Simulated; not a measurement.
Hf3+, configuration [Kr] 4d10 4f14 5s1 5p6 5d1 6d1 (not the ground configuration).

Calculated with a radial shooting solver on a logarithmic mesh with Libxc functionals: scalar-relativistic Kohn-Sham, OLYP, spin-polarised, spherical densities, finite nucleus; open shells are filled with parallel spins first (spin-orbit coupling, left out, can overturn this in heavy ions); Fermi nuclear charge, rms radius 5.347 fm.

Energy parts (Ry):
part                       energy
total                 -30153.8029
kinetic                33026.6556
electron-nucleus      -74185.5548
Hartree                11629.2184
exchange-correlation    -624.1221

Orbitals (lengths in bohr, moments of r in powers of bohr; <r^-3> diverges for s and p1/2):
orbital  occ.  eigenvalue (Ry)  <r^-3>
1s up       1        -4799.385       -
1s down     1        -4799.374       -
2s up       1        -823.6779       -
2s down     1        -823.6659       -
2p up       3        -723.8550   17780
2p down     3        -723.8440   17780
3s up       1        -189.9211       -
3s down     1        -189.9138       -
3p up       3        -160.0843    3924
3p down     3        -160.0767    3924
3d up       5        -124.7675   510.9
3d down     5        -124.7581   510.8
4s up       1        -40.54375       -
4s down     1        -40.53116       -
4p up       3        -30.75268   900.0
4p down     3        -30.73873   900.3
4d up       5        -18.09532   99.33
4d down     5        -18.07491   99.48
5s up       1         -7.74656       -
5s down     0         -7.60568       -
5p up       3         -5.34734   130.0
5p down     3         -5.20092   130.0
4f up       7         -4.11774   15.78
4f down     7         -4.07175   15.95
5d up       1         -2.53586   8.541
5d down     0         -2.44357   7.799
6s down     0         -2.24197       -
6s up       0         -2.19178       -
6p up       0         -1.66257   19.99
6d up       1         -1.07366   1.525
5f up       0         -0.90253  0.2624
7d up       0         -0.58608  0.5698

The highest occupied level is 6d up at -14.608 eV. The configuration is held as typed, so some empty levels lie below it. The spin density at the nucleus is 679.4 e/bohr^3 (1s 2.1, 2s 0.3, 3s 0.5, 4s 0.5, 5s 676.0). Summed over all electrons, <r^2> = 51.42 bohr^2, which gives a Langevin (diamagnetic) susceptibility term of -40.7 x 10^-6 cm^3/mol. Spin moment in Bohr magnetons: 3. The density falls to 0.001 e/bohr^3 at r = 4.81 bohr. The electron density at the nucleus is 1.282e+06 e/bohr^3 (large components only).

Time and hardware: the calculation behind this needed 0.34 s of wall time on one thread (processor not recorded).
